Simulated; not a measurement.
ClF3H2Si2 (`F[Si](F)(F)[SiH2]Cl`). Total charge 0; spin multiplicity 1.

```xyz
8

F    -0.474    2.027   -0.863
Si    0.394    1.087    0.062
F     1.882    1.150   -0.462
F     0.378    1.709    1.515
Si   -0.423   -1.099    0.082
Cl   -0.354   -1.810   -1.841
H     0.424   -1.951    0.949
H    -1.826   -1.113    0.558
```

(1) List the harmonic frequencies (cm⁻¹, unscaled) at PBE0-D4/def2-TZVP. (Estimate.)

(2) Is this a minimum?

(3) Give the ideal-gas thermochemistry at 298.15 K and 1 bar (rigid rotor, harmonic oscillator; point group Cs, symmetry number 1).

Answers

(1) Computed: 30, 77, 141, 182, 296, 300, 323, 491, 492, 564, 685, 792, 875, 933, 969, 973, 2243, 2256.

(2) Yes, all 18 modes are real.

(3) Zero-point energy 75.5 kJ/mol; H(298) − E = 99.0 kJ/mol; entropy 384.7 J/(mol·K), of which translation 171.4, rotation 121.6, vibration 91.7; G(298) − E = -15.7 kJ/mol. Modes under 100 cm⁻¹ are hindered rotations or soft bends, so the harmonic entropy is rough.

Wall-clock times of runs on this molecule (8 atoms): PBE0-D4/def2-TZVP relaxation, 27 s; PBE0-D4/def2-TZVP vibrational analysis, 2.1 min. They ran on 4 threads (processor not recorded). The program was a development build.
